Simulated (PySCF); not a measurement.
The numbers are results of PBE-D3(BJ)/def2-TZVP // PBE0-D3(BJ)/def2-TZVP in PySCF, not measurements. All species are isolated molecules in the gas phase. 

Reference species (SMILES): `N#C[C][SiH3]` (lower triplet) (neutral, multiplicity 3).

```yaml
dipole_moment: 3.41 D
```

Changed species: `[SiH3][C][N+]#[C-]` (lower triplet) (X = isocyano, multiplicity 3; the reference has X = cyano, multiplicity 3).

What does the change do to the dipole moment?

the dipole moment rises by 0.13 D, to 3.54 D.
